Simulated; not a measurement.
Results of a calculation; reference values are marked as such.
Question: Neutral curium: order these configurations by energy. Code: a radial shooting solver on a logarithmic mesh with Libxc functionals. Model: scalar-relativistic Kohn-Sham, PBE, spin-polarised, spherical densities, finite nucleus; Fermi nuclear charge, rms radius of each element as measured or else 0.836 A^(1/3) + 0.57 fm. Open shells are filled with parallel spins first. [Rn] 5f7 6d1 7s1 7p1; [Rn] 5f7 6d1 7s2; [Rn] 5f7 6d2 7s1; [Rn] 5f7 7s2 7p1; [Rn] 5f8 6d1 7s1; [Rn] 5f8 7s1 7p1; [Rn] 5f8 7s2.

Answer: From the lowest, in eV above it: [Rn] 5f8 7s2 0.000; [Rn] 5f7 6d1 7s2 0.718; [Rn] 5f7 6d2 7s1 1.860; [Rn] 5f8 6d1 7s1 1.963; [Rn] 5f7 7s2 7p1 2.338; [Rn] 5f8 7s1 7p1 2.403; [Rn] 5f7 6d1 7s1 7p1 3.131.

Time and hardware: 7 timed runs behind this needed 0.37 to 3.9 s of wall time each (median 0.38 s), on one thread (processor not recorded).
